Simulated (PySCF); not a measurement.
An unknown is described by computed data only.

Formula: C4H13NSn.

* Rotational structure: rotational constants A, B, C: 2.523, 1.170, 0.874 GHz [PBE0-D3(BJ)/def2-SVP]
* NMR, other nuclei: isotropic shieldings of nuclei other than C and H, by class: 215 (1 N) ppm [GIAO B3LYP/pcSseg-1 (def2-TZVP on Sn)]
* UV, strongest line: among the 10 lowest singlet transitions: S10 at 7.96 eV (156 nm, f = 0.060) [TDDFT wB97X-D/def2-SVPD]
* 13C NMR: chemical shifts (computed TMS as zero) by class: 47.1 (2 C), 16.1 (2 C) ppm [GIAO B3LYP/pcSseg-1 (def2-TZVP on Sn)]
* 1H NMR: chemical shifts (computed TMS as zero) by class: 5.16 (3 H), 2.86 (4 H), 0.99 (6 H) ppm [GIAO B3LYP/pcSseg-1 (def2-TZVP on Sn)]
* UV, first state: lowest singlet excitation: 5.05 eV (246 nm, f = 0.022) [TDDFT wB97X-D/def2-SVPD]
* Triplet: lowest triplet excitation (Tamm–Dancoff): 4.61 eV [TDA wB97X-D/def2-SVPD]
* Polarisability: 99.9 au [wB97X-D/def2-SVPD]
* Dipole: 0.34 D [wB97X-D/def2-SVPD]

The electronic properties come from PySCF, for the isolated species, density fitting. Levels stand in brackets. The structure is a single PBE0-D3(BJ)/def2-SVP conformer in the gas phase; no vibrational or solvent corrections. Atoms past krypton carry effective core potentials; spin–orbit coupling is left out. Each NMR value is the plain mean over a class of atoms that symmetry, rotation or inversion makes alike.

Q: Give a SMILES that accounts for the data.

A: 4 carbons fall into 2 classes; from least to most shielded: carbon bonded to C, N and 2 H (47.1 ppm, 2 C), carbon bonded to C and 3 H (16.1 ppm, 2 C). Hydrogen classes from least to most shielded: 3 H on a tin bonded to N and 3 H (5.16 ppm), 4 H on 2 like atoms (carbon bonded to C, N and 2 H) (2.86 ppm), 6 H on 2 like atoms (carbon bonded to C and 3 H) (0.99 ppm, a mean of values up to 0.9 ppm apart in this geometry). The other shieldings belong to: 215 ppm, nitrogen bonded to 2 C and Sn. The optimised geometry has point group C1 and is an asymmetric top. Structure: `[H][Sn]([H])([H])[N](CC)CC` (SnH3(NEt2)). Computed isomers that give other values at the same levels: `[H][Sn]([H])([CH3])[NH]C(C)C` (lowest singlet excitation: 5.74 eV (216 nm, f = 0.036)); `[H][Sn]([CH3])([CH3])[NH]CC` (rotational constant A: 3.360 GHz; this holds for the one conformer computed); `[H][Sn]([H])([H])[NH]C(C)(C)C` (13C chemical shifts (computed TMS as zero) by class: 52.2 (1 C), 35.2 (3 C) ppm). The assignments are read from this structure; whether some other isomer fits the data as well wasn't checked. NMR values of atoms bound to Sn lack the spin–orbit term that these neighbours bring.

Wall-clock times with 19 atoms in the input: B3LYP/pcSseg-1 Sn:def2-TZVP NMR shielding (2 runs), 64 to 81 s each; TDDFT wB97X-D/def2-SVPD (2 runs), 2.4 to 2.8 min each; PBE0-D3(BJ)/def2-SVP geometry optimisation (2 runs), 3.5 to 4.1 min each. They ran on one thread of AMD EPYC or Intel Xeon at 2.5 GHz. This isn't a like-for-like benchmark. The hosts were shared with other jobs.
